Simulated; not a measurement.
`BSC` + `O[Si]1(F)[AlH][SiH2]1` → `CSBO` + `F[SiH]1[AlH][SiH2]1`  (redistribution)

Program: an electronic-structure code. Geometries: PBE0-D4/def2-TZVP. ΔE: electronic, gas phase. CBS: MP2 limit from def2 TZ/QZ plus the TZ coupled-cluster correction, frozen cores. DFT in def2-TZVPP. Each species was taken in one conformer, which may not be the lowest. Close contacts that the SMILES don't draw, and that count in the energies: H···Al 1.96 Å in `O[Si]1(F)[AlH][SiH2]1`; H···Al 1.93 Å in `F[SiH]1[AlH][SiH2]1`.

```tsv
level	ΔE (kcal/mol)
r2SCAN-D4	-4.8
CAM-B3LYP	-4.7
CCSD/def2-TZVPP	-4.5
CCSD(T)/def2-TZVPP	-4.6
```

What does CCSD(T)/CBS give? (Best estimate.)

The calculation gave: -4.1 kcal/mol. The listed levels differ from it by -0.7, -0.6, -0.4, -0.5 kcal/mol.

Largest T1 diagnostic among the species: 0.016.

Leaving LDA and LC-ωPBE aside and taking each functional with its dispersion term where it has one, the values, not all of them listed here, spread over 1.4 kcal/mol, from PBE-D4 to BHLYP-D4. LDA lies −0.7 kcal/mol from PBE without D4. At CCSD(T), def2-SVP lies −7.8 kcal/mol from the extrapolated value and def2-TZVPP −0.5 kcal/mol.

CCSD(T)/CBS has its own doubt, a few kJ/mol and more with outer-core shells, so smaller differences from it don't rank the levels.

Wall times of runs on species here (8 to 9 atoms): PBE-D4/def2-TZVPP single point (4 runs), 1.6 to 3.7 s each; PBE0-D4/def2-TZVP vibrational analysis (4 runs), 47 s to 2.5 min each. They ran on 2 to 4 threads of Arm Neoverse V1 or Arm Neoverse V2 (where recorded). Some hosts were shared with other jobs. The program was a development build.
